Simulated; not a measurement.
Basis sets compared for Mo(CNH)(CO)5 (C6HMoNO5). The state is a singlet with charge 0. Geometry PBE-D4/def2-SVP. The program on 2 threads of AMD EPYC 7R13 on a shared host and a share (18 GiB) of an NVIDIA H100 80GB HBM3; times are rough, and most runs start from earlier orbitals.

```tsv
atom	x (Å)	y (Å)	z (Å)
Mo1	0.018	-0.147	0.286
C2	-0.099	0.810	-1.574
N3	-0.166	1.352	-2.627
H4	-0.223	1.814	-3.522
C5	0.132	-1.081	2.100
O6	0.197	-1.611	3.130
C7	1.185	1.386	0.992
O8	1.844	2.253	1.391
C9	-1.149	-1.673	-0.435
O10	-1.809	-2.535	-0.843
C11	1.702	-1.139	-0.341
O12	2.653	-1.699	-0.695
C13	-1.666	0.853	0.897
O14	-2.618	1.418	1.241
```

In the def2 sets Mo takes a core potential; there is no spin–orbit coupling. Single mean-field runs in def2-TZVP are fitted with def2-universal-jkfit.

Binding counts from free atoms (Mo septet, C triplet, N quartet, H doublet, O triplet) in the same basis, without a counterpoise term.

```json
{"level": "PBE-D4/def2-SVP", "functions": "204", "energy (Eh)": "-727.2995", "HOMO (eV)": "-5.77", "LUMO (eV)": "-2.32", "binding per atom (eV)": "6.13", "wall time": "5.5 s"}
{"level": "PBE0-D4/def2-SVP", "functions": "204", "energy (Eh)": "-727.1995", "HOMO (eV)": "-6.69", "LUMO (eV)": "-1.51", "binding per atom (eV)": "5.73", "wall time": "9 s"}
```

Q: Estimate the rows for PBE-D4/def2-TZVP (with forces), PBE0-D4/def2-TZVP (with forces).

A: 
```tsv
level	functions	energy (Eh)	HOMO (eV)	LUMO (eV)	binding per atom (eV)	wall time
PBE-D4/def2-TZVP (with forces)	418	-728.0810	-5.94	-2.52	6.03	9 s
PBE0-D4/def2-TZVP (with forces)	418	-727.9821	-6.78	-1.64	5.65	9 s
```
